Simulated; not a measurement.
Isomers of CH4F2GeO, relaxed with PBE0-D4/def2-TZVP; electronic energies, one conformer each and not always the lowest. Functionals use def2-TZVPP; CBS adds triple-zeta CCSD(T) − MP2 to the MP2 limit of def2-TZVPP and def2-QZVPP.

Outer-core shells of Ge are correlated without core-valence functions. Scalar relativity is left out up to krypton. Spin–orbit coupling is left out.

(1) Order them by energy at frozen-core CCSD(T)/CBS, lowest first. (Estimate.)
A. `[CH3][Ge]([OH])([F])[F]`
B. `C[O][GeH]([F])[F]`
C. `O[C](F)(F)[GeH3]`

(2) How do HF/CBS(def2), MP2/CBS(def2), ωB97M-V, B3LYP-D4 place them (kcal/mol, against `[CH3][Ge]([OH])([F])[F]`)? (Best estimate.)

Results:

(1) A (0.0 kcal/mol), B (26.8 kcal/mol), C (95.9 kcal/mol).

(2) The program gave:
| isomer | HF/CBS(def2) | MP2/CBS(def2) | ωB97M-V | B3LYP-D4 |
| --- | --- | --- | --- | --- |
| `O[C](F)(F)[GeH3]` | 98.0 | 101.8 | 91.2 | 91.3 |
| `C[O][GeH]([F])[F]` | 22.7 | 28.4 | 25.8 | 24.4 |

B3LYP here is the variant with VWN-RPA as its local correlation; programs differ in this.

Wall-clock times of runs on species here (9 atoms): PBE0-D4/def2-TZVPP single point (3 runs), 2.6 to 4.4 s each; CCSD(T)/def2-TZVPP single point (3 runs), 2.4 to 5.6 min each. They ran on 4 threads of Arm Neoverse N1 or Arm Neoverse V1 (where recorded). Some hosts were shared, so the times are rough. The program was a development build.
